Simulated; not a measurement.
Reactions of CH8O3Si2 (`C[SiH](O)[SiH](O)O`).

Computed with an electronic-structure code on PBE0-D4/def2-TZVP structures; ΔE is electronic, products minus reactants. CCSD(T)/CBS is the MP2 limit (def2-TZVPP, def2-QZVPP) plus CCSD(T) − MP2 in def2-TZVPP, frozen cores. This one scheme is used for every species. DFT in def2-TZVPP. B3LYP here is the variant with VWN-RPA as its local correlation; programs differ in this. def2 core potentials past Kr. For Ga, Ge, Sb, Se outer-core shells are correlated without core-valence functions, which leaves a few kJ/mol of doubt a bond. Scalar relativity is left out up to krypton. One conformer a species, not always the lowest.

```
                                                                                 reaction  B3LYP-D4 (eV)  B2PLYP (eV)  CCSD(T)/CBS(def2) (eV)
            `C[SiH](O)[SiH](O)O` + `[GeH3][SbH2]` → `C[SiH](O)[SbH2]` + `O[SiH](O)[GeH3]`           0.05         0.03                   -0.01
                 `C[SiH](O)[SiH](O)O` + `OC[SiH2]O` → `C[SiH](O)[SiH2]O` + `O[SiH2]C(O)O`           1.59         1.62                    1.64
                     `C[SiH](O)[SiH](O)O` + `[SiH3]Cl` → `O[SiH](O)[SiH2]Cl` + `C[SiH2]O`          -0.02        -0.03                   -0.03
                                           `C[SiH](O)[SiH](O)O` → `C[SiH](O)O` + `O[SiH]`           1.65         1.57                    1.67
               `C[SiH](O)[SiH](O)O` + `N[SiH](O)Cl` → `O[SiH](O)N[SiH](O)Cl` + `C[SiH2]O`          -1.06        -1.09                   -1.10
                                     `C[SiH](O)[SiH](O)O` + H₂ → `C[SiH](O)[SiH2]O` + H₂O           0.93         0.91                    0.90
          `C[SiH](O)[SiH](O)O` + `[OH][GeH2][OH]` → `C[SiH](O)[O][GeH2][OH]` + `O[SiH2]O`          -1.62        -1.67                   -1.67
         `C[SiH](O)[SiH](O)O` + `NCO[SiH](O)F` → `C[Si@H](O)O[Si@@H](O)F` + `NC[SiH](O)O`          -2.13        -2.18                   -2.24
`C[SiH](O)[SiH](O)O` + `[SiH3][SiH2][GaH2]` → `C[SiH](O)[GaH2]` + `O[SiH](O)[SiH2][SiH3]`           0.11         0.11                    0.11
                     `C[SiH](O)[SiH](O)O` + `SC=[Se]` → `C[SiH2][SiH](O)O` + `OC(S)=[Se]`           1.14         1.17                    1.21
```

Largest T1 diagnostic: 0.017, for `OC(S)=[Se]`.

Wall times of runs on species here (2 to 14 atoms): PBE0-D4/def2-TZVPP single point (28 runs), 0.05 to 10 s each on 2 to 4 threads, plus one NVIDIA H100 GPU for 5 of the runs; CCSD(T)/def2-QZVPP single point (5 runs), 0.15 to 24 s each on 2 to 4 threads, plus one NVIDIA H100 GPU for one of the runs; PBE0-D4/def2-TZVP relaxation (28 runs), 0.15 s to 1.9 min each on 2 to 4 threads, plus one NVIDIA H100 GPU for 6 of the runs; PBE0-D4/def2-TZVP vibrational analysis (16 runs), 0.15 s to 4.6 min each on 2 to 4 threads. They ran on various AMD EPYC and Arm Neoverse processors (where recorded). Some hosts and some GPUs were shared, and the program was a development build.
